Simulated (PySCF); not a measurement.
This PySCF input asks for the NMR shieldings of SMILES CC[C@H]1[CH2][GeH2][CH]=CS1, C6H12GeS; the geometry comes from GFN2-xTB.

```python
import basis_set_exchange as bse
import numpy as np
from pyscf import gto, dft
from pyscf.prop import nmr

atoms = """
C    -2.305320    1.289755   -0.004214
C    -1.185284    0.400605   -0.525905
C    -0.722295   -0.624288    0.501752
C     0.162365   -1.704501   -0.099905
Ge    1.742389   -0.902203   -0.975573
C     2.285081    0.512726    0.231527
C     1.605405    0.841814    1.329427
S     0.088203    0.216521    1.920471
H    -1.984343    1.819860    0.889691
H    -3.180628    0.693445    0.246740
H    -2.590386    2.021257   -0.756425
H    -0.333763    1.021895   -0.820967
H    -1.526185   -0.140031   -1.414060
H    -1.596383   -1.078973    0.982804
H    -0.431966   -2.302634   -0.793338
H     0.498270   -2.377521    0.692494
H     1.435208   -0.383355   -2.355749
H     2.844387   -1.911186   -1.136478
H     3.215101    1.036506    0.055346
H     1.974993    1.580987    2.029325
"""
names = dict.fromkeys(["C", "Ge", "S", "H"], "pcSseg-1")
basis = {el: gto.basis.parse(bse.get_basis(n, elements=[el], fmt="nwchem")) for el, n in names.items()}
mol = gto.M(atom=atoms, basis=basis, charge=0, verbose=0)
mf = dft.RKS(mol, xc="PBE0")
mf.grids.level = 2
mf.grids.alignment = dft.numint.BLKSIZE   # the property module wants whole blocks of grid points
mf.conv_tol = 1e-9
mf.kernel()

calc = nmr.RKS(mf)   # GIAO
C = mf.mo_coeff
Co = C[:, mf.mo_occ > 0]
resp = mf.gen_response(singlet=True, hermi=2)
def vind(x):   # induced exchange potential for any number of trial vectors
    d = np.einsum("pi,xij,qj->xpq", C, 2 * x.reshape(-1, C.shape[1], Co.shape[1]), Co, optimize=True)
    return np.einsum("xpq,pi,qj->xij", resp(d - d.transpose(0, 2, 1)), C, Co, optimize=True).ravel()
mo1, _ = nmr.rhf.solve_mo1(calc, with_cphf=vind)
sigma = calc.kernel(mo1)
for i, s in enumerate(sigma):   # ppm
    w = np.linalg.eigvalsh((s + s.T) / 2)
    print("%2d %-2s iso %8.1f  s11 %8.1f  s22 %8.1f  s33 %8.1f" % (i, mol.atom_pure_symbol(i), w.mean(), *w))
```

**Question.** What are the results?

**Answer.** 
```
 0 C  iso    171.0  s11    158.2  s22    166.8  s33    188.1
 1 C  iso    157.0  s11    136.8  s22    161.5  s33    172.7
 2 C  iso    134.6  s11    120.5  s22    135.0  s33    148.2
 3 C  iso    168.2  s11    144.7  s22    170.5  s33    189.5
 4 Ge iso   1549.2  s11   1479.7  s22   1567.3  s33   1600.6
 5 C  iso     68.4  s11    -37.0  s22     60.2  s33    182.0
 6 C  iso     36.7  s11    -84.9  s22     50.7  s33    144.2
 7 S  iso    443.9  s11    266.2  s22    485.0  s33    580.5
 8 H  iso     29.9  s11     24.1  s22     31.0  s33     34.6
 9 H  iso     30.9  s11     26.5  s22     28.3  s33     38.0
10 H  iso     30.5  s11     25.6  s22     27.6  s33     38.4
11 H  iso     29.5  s11     24.3  s22     30.7  s33     33.4
12 H  iso     30.3  s11     24.3  s22     31.0  s33     35.5
13 H  iso     28.8  s11     24.9  s22     27.0  s33     34.6
14 H  iso     30.3  s11     25.2  s22     27.9  s33     37.7
15 H  iso     29.7  s11     25.1  s22     27.5  s33     36.5
16 H  iso     27.5  s11     20.7  s22     22.9  s33     38.8
17 H  iso     27.9  s11     21.4  s22     21.7  s33     40.5
18 H  iso     25.7  s11     23.2  s22     26.6  s33     27.2
19 H  iso     24.7  s11     21.0  s22     26.2  s33     27.0
```

These numbers come from an equivalent density-fitted implementation of the same equations, which agrees with the script to about 0.01 ppm for H and up to a few tenths of a ppm for heavy atoms, so last digits may differ.

Relativistic effects, spin–orbit coupling among them, are left out; they matter for Ge and for the light atoms bonded to it.

Size and cost of the density-fitted run: 227 basis functions, 72 s wall time on 1 thread of an Arm Neoverse V1, shared host; peak memory 1 GiB.
